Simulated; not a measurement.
H2BO, SMILES `[BH-]O` (charge -1, multiplicity 1).

Z-matrix (Å, degrees):
```
B
O 1 1.4092
H 2 0.9558 1 106.34
H 1 1.2456 2 106.06 3 -179.98
```
Charge -1, spin multiplicity 1.

Problem. Give the natural occupations of the active orbitals, the CASSCF energy and the corrected energy for frozen-core fic-MRCISD+Q@CASSCF(2e,2o)/aug-cc-pVTZ // B3LYP-D3(BJ)/def2-TZVPD.

Solution. 
```json
{
 "natural_occupations": "1.82, 0.18",
 "CASSCF energy": "-100.7090 Ha",
 "corrected_energy": "-101.0729 Ha",
 "weight_of_the_reference": "0.913"
}
```
